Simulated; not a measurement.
Ni20+, configuration [He] 2s2 2p4.

All-electron calculation, Dirac Kohn-Sham, XLYP, spin-unpolarised, spherical densities, finite nucleus; open shells are shared between the two j in proportion to 2j + 1; Fermi nuclear charge, rms radius 3.7757 fm. Program: a radial shooting solver on a logarithmic mesh with Libxc functionals.

Energy parts (hartree):
part                       energy
total                 -1232.83726
kinetic                1256.15682
electron-nucleus      -2633.39147
Hartree                 181.61893
exchange-correlation    -37.22155

Orbitals (lengths in bohr, moments of r in powers of bohr; r(90%) holds 90 % of the orbital's charge):
orbital     occ.  eigenvalue (hartree)  r(90%)      <r>  small-component weight
1s1/2          2             -337.7565  0.0963  0.05396                1.02e-02
2s1/2          2             -67.17429   0.360   0.2343                2.09e-03
2p1/2    1.33333             -63.45501   0.327   0.2015                2.07e-03
2p3/2    2.66667             -62.73221   0.331   0.2043                2.04e-03

The highest occupied level is 2p3/2 at -1707.0 eV. The density falls to 0.001 e/bohr^3 at r = 0.78 bohr. Summed over all electrons, <r^2> = 0.3378 bohr^2, which gives a Langevin (diamagnetic) susceptibility term of -0.268 x 10^-6 cm^3/mol. For comparison, the ionisation energy in NIST's Atomic Spectra Database is 1758 eV (semi-empirical). In exact Kohn-Sham theory the highest level is minus the ionisation energy, but local and semilocal functionals leave it too shallow, through self-interaction and a potential that decays too fast; potentials with the right tail come closer. The electron density at the nucleus is 1.957e+04 e/bohr^3.

Beside tabulated values, note that spin-unpolarised runs miss the spin-polarisation part of the exchange energy of open shells.

Run time: the run behind this took 0.07 s (wall time) on one thread of Arm Neoverse N1. The host was shared with other jobs.
